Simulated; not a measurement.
`N[SiH2]C(O)F` + SiH₄ → `OC(F)[SiH2][SiH3]` + NH₃  (formal exchange of groups at the Si–N bond)

Computed with an electronic-structure code on PBE0-D4/def2-TZVP structures; ΔE is electronic, products minus reactants. CCSD(T)/CBS is the MP2 limit (def2-TZVPP, def2-QZVPP) plus CCSD(T) − MP2 in def2-TZVPP, frozen cores. This one scheme is used for every species. Functionals use def2-TZVPP. One conformer a species, not always the lowest.

`N[SiH2]C(O)F`:

Z-matrix (Å, degrees):
```
Si
C 1 1.910
N 1 1.730 2 102.8
H 1 1.485 2 110.5 3 113.9
H 1 1.487 2 110.4 3 -123.4
F 2 1.408 1 106.8 3 79.2
O 2 1.373 1 110.0 3 -40.0
H 2 1.093 1 116.5 3 -162.8
H 3 1.009 1 119.4 2 -81.1
H 3 1.007 1 119.1 2 138.4
H 7 0.970 2 107.3 1 33.5
```

SiH₄:

Cartesian coordinates in Å:
```
Si 0.000 0.000 0.000
H -1.348 -0.317 -0.534
H 0.623 -1.236 0.537
H -0.122 1.005 1.086
H 0.847 0.548 -1.089
```

`OC(F)[SiH2][SiH3]`:

```xyz
12

O     1.295   -0.425   -2.186
C     0.760    0.305   -1.150
F    -0.276    1.118   -1.623
Si    0.049   -0.889    0.172
Si   -1.182    0.347    1.731
H     1.790    0.159   -2.770
H     1.493    1.004   -0.723
H    -0.795   -1.898   -0.518
H     1.197   -1.568    0.832
H    -0.345    1.454    2.270
H    -1.589   -0.529    2.863
H    -2.398    0.923    1.103
```

NH₃:

Z-matrix (Å, degrees):
```
N
H 1 1.013
H 1 1.013 2 107.1
H 1 1.013 2 107.1 3 -114.5
```

```
            species  r2SCAN energy (Eh)
     `N[SiH2]C(O)F`          -561.01954
               SiH₄          -291.85420
`OC(F)[SiH2][SiH3]`          -796.30438
                NH₃           -56.54856
```

(1) Work out ΔE.

Largest T1 diagnostic among the species: 0.013.

Results:

(1) ΔE = (-796.30438) + (-56.54856) − (-561.01954) − (-291.85420) = 0.02080 Eh = +13.1 kcal/mol. CCSD(T)/CBS gives +13.3 kcal/mol.

From PBE to PBE0 (25 % exact exchange), in def2-TZVPP and without D4, ΔE moves by +0.8 kcal/mol.

Wall times of runs on species here (4 to 12 atoms): PBE0-D4/def2-TZVPP single point (4 runs), 0.45 to 3.5 s each on 2 to 4 threads; CCSD(T)/def2-QZVPP single point (2 runs), 10 to 12 s each on 2 threads; PBE0-D4/def2-TZVP relaxation (4 runs), 2 to 49 s each on 2 to 4 threads; CCSD(T)/def2-TZVPP single point (4 runs), 1 s to 3.7 min each on 2 to 4 threads. They ran on various AMD EPYC and Arm Neoverse processors (where recorded). Some hosts were shared, and the program was a development build.
